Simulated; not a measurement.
F2GaH4NSi, SMILES `[NH2][Ga]([F])[SiH2]F`. Total charge 0; spin multiplicity 1.

```tsv
atom	x (Å)	y (Å)	z (Å)
N1	-0.0959	1.8018	-1.0658
Ga2	-0.1609	0.0256	-0.7675
F3	-0.5342	-0.8757	-2.2398
Si4	0.1730	-1.2396	1.2409
F5	0.4949	-0.2247	2.4456
H6	0.1019	2.4888	-0.3595
H7	-0.2561	2.2090	-1.9719
H8	-1.0424	-2.0108	1.6056
H9	1.3196	-2.1744	1.1124
```

Question: What are the harmonic wavenumbers in cm⁻¹ at PBE0-D4/def2-TZVP (finite differences of forces, unscaled)? (An estimate is asked.)

Answer: Computed: 37, 70, 128, 172, 190, 241, 346, 406, 476, 656, 717, 725, 731, 847, 882, 942, 1552, 2224, 2234, 3616, 3728.

Question: Is this a minimum?

Answer: Yes, all 21 modes are real.

Question: Give the ideal-gas thermochemistry at 298.15 K and 1 bar (rigid rotor, harmonic oscillator; point group Cs, symmetry number 1).

Answer: Zero-point energy 125.1 kJ/mol; H(298) − E = 149.6 kJ/mol; entropy 387.5 J/(mol·K), of which translation 171.7, rotation 117.5, vibration 98.3; G(298) − E = 34.1 kJ/mol. Modes under 100 cm⁻¹ are hindered rotations or soft bends, so the harmonic entropy is rough.

Question: And at 400, 500, 600, 800 and 1000 K?

Answer: 
| T (K) | H − E (kJ/mol) | S (J/mol/K) | G − E (kJ/mol) |
| --- | --- | --- | --- |
| 400 | 162.6 | 425.0 | -7.4 |
| 500 | 176.7 | 456.4 | -51.5 |
| 600 | 191.8 | 483.9 | -98.5 |
| 800 | 224.0 | 530.1 | -200.1 |
| 1000 | 258.2 | 568.2 | -310.0 |

Wall-clock times of runs on this molecule (9 atoms): PBE0-D4/def2-TZVP relaxation, 44 s; PBE0-D4/def2-TZVP vibrational analysis, 2.3 min. They ran on 4 threads of Arm Neoverse V1. The hosts were shared, and the program was a development build.
